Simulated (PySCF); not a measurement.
Isomers of C7H10Cl2Si, one GFN2-xTB conformer each. Single-point energies are computed at PBE0/pcSseg-1 (PySCF, gas phase, no added dispersion term), electronic only.

Problem. Rank them by PBE0/pcSseg-1 energy, lowest first (kJ/mol).
A. `[CH3:1][C:2]#[C:3]/[C:4]([SiH3:5])=[C:6](\[CH3:7])[CH:8]([Cl:9])[Cl:10]` with C4–C6–C8–Cl9 -127°
B. `[CH:1]#[C:2]/[CH:3]=[C:4](\[CH:5]([Cl:6])[Cl:7])[SiH:8]([CH3:9])[CH3:10]` with C3–C4–C5–Cl6 120°, C3–C4–Si8–C9 59°
C. `[CH3:1][C:2]#[C:3][C@@H:4]([Cl:5])[C@H:6]([Cl:7])[C@H:8]1[CH2:9][SiH2:10]1` with C3–C4–C6–Cl7 68°, C4–C6–C8–C9 -166°
D. `[CH2:1]=[C:2]([CH3:3])[Si@H:4]([Cl:5])[C:6]1=[C:7]([Cl:8])[CH2:9][CH2:10]1` with C1–C2–Si4–Cl5 -125°, C2–Si4–C6–C7 -24°
E. `[CH2:1]=[CH:2][CH2:3][Si@H:4]([Cl:5])[C:6]1=[C:7]([Cl:8])[CH2:9][CH2:10]1` with C1–C2–C3–Si4 -107°, C2–C3–Si4–Cl5 60°, C3–Si4–C6–C7 -37°

Solution. D (0.0), E (4.0), B (178.2), A (213.3), C (260.1).

As drawn, the lowest has a four-membered ring and a C=C bond outside aromatic rings, which the highest lacks; the highest has a three-membered ring and a C≡C bond, which the lowest lacks. Neighbours about 10 kJ/mol apart or less (C=C(C)[Si@H](Cl)C1=C(Cl)CC1 and C=CC[Si@H](Cl)C1=C(Cl)CC1) can change places with a better method, another conformer or zero-point energy. GFN2-xTB itself gives, in the same order: 0.0, 6.3, 203.0, 120.7, 189.4. Both levels put the same isomer lowest; measured from each level's own lowest isomer, the values differ by up to 92.6 kJ/mol (CC#C/C([SiH3])=C(\C)C(Cl)Cl: 120.7 against 213.3).

Problem. Which frontier levels, dipoles and rotational constants go with these structures?

Solution. 
```csv
SMILES,"HOMO (eV, PBE0/pcSseg-1)",LUMO (eV),dipole (D),"A, B, C (MHz)"
C=C(C)[Si@H](Cl)C1=C(Cl)CC1,-7.32,-0.70,1.27,"1002, 680.0, 458.6"
C=CC[Si@H](Cl)C1=C(Cl)CC1,-7.17,-0.70,1.31,"1044, 598.8, 452.5"
C#C/C=C(\C(Cl)Cl)[SiH](C)C,-7.40,-1.72,2.16,"801.5, 669.2, 543.7"
CC#C/C([SiH3])=C(\C)C(Cl)Cl,-6.89,-1.57,2.98,"1198, 431.5, 391.4"
CC#C[C@@H](Cl)[C@H](Cl)[C@H]1C[SiH2]1,-6.94,-0.30,1.68,"861.2, 611.9, 505.3"
```

Problem. As an exercise, what shares would exp(−E/RT) give at 500 K from these electronic energies alone (no entropy, no degeneracies)?

Solution. RT = 4.157 kJ/mol: C=C(C)[Si@H](Cl)C1=C(Cl)CC1 72.6 %, C=CC[Si@H](Cl)C1=C(Cl)CC1 27.4 %, C#C/C=C(\C(Cl)Cl)[SiH](C)C under 0.1 %, CC#C/C([SiH3])=C(\C)C(Cl)Cl under 0.1 %, CC#C[C@@H](Cl)[C@H](Cl)[C@H]1C[SiH2]1 under 0.1 %.

Cost: 5 timed runs behind this (PBE0/pcSseg-1 NMR shielding; inputs of 20 atoms) took 2.1 to 4.2 min of wall time each (median 2.3 min), on one thread of Arm Neoverse N1 or Intel Xeon at 2.5 GHz. The hosts were shared with other jobs, which can slow a run.
